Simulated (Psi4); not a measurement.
C2H3S (SMILES [CH]1CS1), doublet, at a GFN2-xTB geometry, atoms displaced at random by about 0.02 Å a coordinate; HF/6-31G (Psi4).

Here is a job for Psi4.
```
memory 2 GB

molecule {
0 2
  C     0.06228340   -0.72891127   -0.80694220
  S    -0.03970300   -0.11584098    0.80128360
  C    -0.03980570    0.72795433   -0.82718869
  H     0.81632650   -1.35292655   -1.13544237
  H     0.81080519    1.38351849   -1.05952806
  H    -1.00592223    1.16565788   -1.04532206
}

set basis 6-31g
set reference uhf
set opt_coordinates both

optimize('scf')
print_variables()
```

What the program printed (banner, timings and long lists left out):

```
gradient() will perform analytic gradient computation.

   => Loading Basis Set <=

    Name: 6-31G
    Role: ORBITAL
    Keyword: BASIS

         ---------------------------------------------------------
                                   SCF
               by Justin Turney, Rob Parrish, Andy Simmonett
                          and Daniel G. A. Smith
                              UHF Reference
         ---------------------------------------------------------

  ==> Geometry <==

    Molecular point group: c1
    Full point group: C1

    Geometry (in Angstrom), charge = 0, multiplicity = 2:

       Center              X                  Y                   Z               Mass
    ------------   -----------------  -----------------  -----------------  -----------------
         C            0.068615815265    -0.686373333110    -0.853445332869    12.000000000000
         S           -0.033370584735    -0.073303043110     0.754780467131    31.972071174400
         C           -0.033473284735     0.770492266890    -0.873691822869    12.000000000000
         H            0.822658915265    -1.310388613110    -1.181945502869     1.007825032230
         H            0.817137605265     1.426056426890    -1.106031192869     1.007825032230
         H           -0.999589814735     1.208195816890    -1.091825192869     1.007825032230

  Running in c1 symmetry.

  Rotational constants: A =      0.85012  B =      0.39323  C =      0.28792 [cm^-1]
  Rotational constants: A =  25486.00699  B =  11788.62441  C =   8631.60340 [MHz]
  Nuclear repulsion =   94.263695411676210

  Charge       = 0
  Multiplicity = 2
  Electrons    = 31
  Nalpha       = 16
  Nbeta        = 15

  ==> Algorithm <==

  SCF Algorithm Type is DF.
  DIIS enabled.
  MOM disabled.
  Fractional occupation disabled.
  Guess Type is SAD.
  Energy threshold   = 1.00e-08
  Density threshold  = 1.00e-08
  Integral threshold = 1.00e-12

  ==> Primary Basis <==

  Basis Set: 6-31G
    Blend: 6-31G
    Number of shells: 23
    Number of basis functions: 37
    Number of Cartesian functions: 37
    Spherical Harmonics?: false
    Max angular momentum: 1

   => Loading Basis Set <=

    Name: (6-31G AUX)
    Role: JKFIT
    Keyword: DF_BASIS_SCF

  ==> Integral Setup <==

  SCF_SUBTYPE=INCORE selected. In-core MEM_DF algorithm will be used.
  Using in-core AOs.

  ==> MemDFJK: Density-Fitted J/K Matrices <==

    J tasked:                   Yes
    K tasked:                   Yes
[...]
  @DF-UHF Final Energy:  -474.82500217713374
    Total Energy =                       -474.8250021771337401
  @DF-UHF Final Energy:  -474.83357793129795
    Total Energy =                       -474.8335779312979525
  @DF-UHF Final Energy:  -474.83556779668896
    Total Energy =                       -474.8355677966889630
  @DF-UHF Final Energy:  -474.83582653070278
    Total Energy =                       -474.8358265307027750
  @DF-UHF Final Energy:  -474.83585932031815
    Total Energy =                       -474.8358593203181499
  @DF-UHF Final Energy:  -474.83586321730485
    Total Energy =                       -474.8358632173048477
  @DF-UHF Final Energy:  -474.83586398767414
    Total Energy =                       -474.8358639876741449
[...]
	                 Z(5)      -1.15032        0.00011        0.00038      -1.14994
	                 X(6)      -0.98929       -0.00015       -0.00030      -0.98958
	                 Y(6)       1.19317        0.00012        0.00002       1.19319
	                 Z(6)      -1.17589       -0.00022       -0.00031      -1.17619
	-------------------------------------------------------------------------------

	                                 ==> Convergence Check <==

	Measures of convergence in internal coordinates in au.

	Criteria marked as inactive (o), active & met (*), and active & unmet ( ).

	----------------------------------------------------------------------------------------------
	   Step    Total Energy     Delta E     Max Force     RMS Force      Max Disp      RMS Disp
	----------------------------------------------------------------------------------------------
	  Convergence Criteria     1.00e-06 *    3.00e-04 *             o    1.20e-03 *             o
	----------------------------------------------------------------------------------------------
	     7    -474.83586399   -7.70e-07 *    3.77e-05 *    1.86e-05 o    1.16e-03 *    4.15e-04 o  ~
	----------------------------------------------------------------------------------------------

Next Geometry in Ang
	Fragment 1 (Ang)

	    C   0.0808444765  -0.6824495389  -0.9278417931
	    S  -0.0362086054  -0.0657782188   0.8170488778
	    C  -0.0404638482   0.7544036422  -0.9446127463
	    H   0.8436593838  -1.3321334178  -1.2970115997
	    H   0.8152579589   1.3674137243  -1.1499373598
	    H  -0.9895832535   1.1931903109  -1.1761934497

    Final optimized geometry and variables:
    Molecular point group: c1
    Full point group: C1

    Geometry (in Angstrom), charge = 0, multiplicity = 2:

    C            0.081026043043    -0.682474760357    -0.927992415634
    S           -0.036449365029    -0.065703680818     0.816978612028
    C           -0.040161651385     0.754348248148    -0.944417304137
    H            0.843803658631    -1.332256916812    -1.297026013997
    H            0.815232607713     1.367673934274    -1.150317316667
    H           -0.989288074460     1.193170154369    -1.175886473810

  Variable Map:
  ----------------------------------------------------------------------------
[...]
  Array Variable Map:
  ----------------------------------------------------------------------------
[...]
Optimizer: Optimization complete!
```
